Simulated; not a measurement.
Charge is removed step by step from the 6p down level of the americium ion Am2+, starting from [Hg] 5f7 6p(up 3, down 3). Calculated with a radial shooting solver on a logarithmic mesh with Libxc functionals: scalar-relativistic Kohn-Sham, LDA (Slater exchange, Perdew-Wang correlation), spin-polarised, spherical densities, point nucleus; open shells are filled with parallel spins first (spin-orbit coupling, left out, can overturn this in heavy ions).

| removed (e) | E - E(0) (eV) | eigenvalue (eV) | E minus straight line (eV) |
|---|---|---|---|
| 0 | 0.000 | -35.012 | 0.000 |
| 0.1 | 3.551 | -36.097 | -0.497 |
| 0.2 | 7.210 | -37.189 | -0.886 |
| 0.3 | 10.979 | -38.287 | -1.165 |
| 0.4 | 14.858 | -39.393 | -1.334 |
| 0.5 | 18.848 | -40.505 | -1.392 |
| 0.6 | 22.950 | -41.623 | -1.339 |
| 0.7 | 27.163 | -42.746 | -1.174 |
| 0.8 | 31.489 | -43.876 | -0.896 |
| 0.9 | 35.928 | -45.011 | -0.505 |
| 1 | 40.481 | -46.151 | 0.000 |

Removing the whole electron costs 40.481 eV by Delta-SCF, against 35.012 eV from minus the eigenvalue at the starting occupation. Slater's transition state (half an electron removed) gives 40.505 eV. Integrating minus the eigenvalue over the occupation (Janak's theorem) gives 40.530 eV. In this scalar-relativistic scheme the density is built from large components alone, so the theorem holds only approximately. The mean slope of the eigenvalue, de/dn, is 11.1 eV per electron.

Cost: 11 timed runs behind this took 0.47 to 0.69 s of wall time each (median 0.56 s), on one thread (processor not recorded).
